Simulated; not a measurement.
`C/N=C(\C)BO`. Total charge 0; spin multiplicity 1.

```csv
atom,x (Å),y (Å),z (Å)
C1,0.4831,0.4378,2.0421
N2,-0.3837,-0.3118,1.1660
C3,-0.2266,-0.1946,-0.0989
C4,0.8134,0.6822,-0.7406
B5,-1.2155,-1.0475,-0.9680
O6,-1.1066,-0.9700,-2.3168
H7,1.5383,0.1773,1.8889
H8,0.2244,0.2309,3.0804
H9,0.3959,1.5185,1.8716
H10,0.7614,0.6251,-1.8271
H11,1.8199,0.3895,-0.4243
H12,0.6821,1.7270,-0.4402
H13,-2.0421,-1.7462,-0.4535
H14,-1.7440,-1.5183,-2.7797
```

Question: What are the harmonic wavenumbers in cm⁻¹ at PBE0-D4/def2-TZVP (finite differences of forces, unscaled)? (Estimate.)

Answer: Computed: 63, 71, 138, 200, 270, 303, 438, 485, 577, 649, 767, 900, 966, 996, 998, 1059, 1078, 1143, 1163, 1250, 1377, 1401, 1411, 1469, 1474, 1475, 1495, 1696, 2612, 3005, 3038, 3060, 3096, 3131, 3154, 3891.

Question: Is this a minimum?

Answer: Yes, all 36 modes are real.

Question: Give the ideal-gas thermochemistry at 298.15 K and 1 bar (rigid rotor, harmonic oscillator; point group Cs, symmetry number 1).

Answer: Zero-point energy 300.8 kJ/mol; H(298) − E = 323.7 kJ/mol; entropy 359.5 J/(mol·K), of which translation 164.3, rotation 112.1, vibration 83.2; G(298) − E = 216.5 kJ/mol. Modes under 100 cm⁻¹ are hindered rotations or soft bends, so the harmonic entropy is rough.

Wall-clock times of runs on this molecule (14 atoms): PBE0-D4/def2-TZVP relaxation, 39 s; PBE0-D4/def2-TZVP vibrational analysis, 4 min. They ran on 4 threads of Intel Xeon Platinum 8375C. The hosts were shared, so the times are rough. The program was a development build.
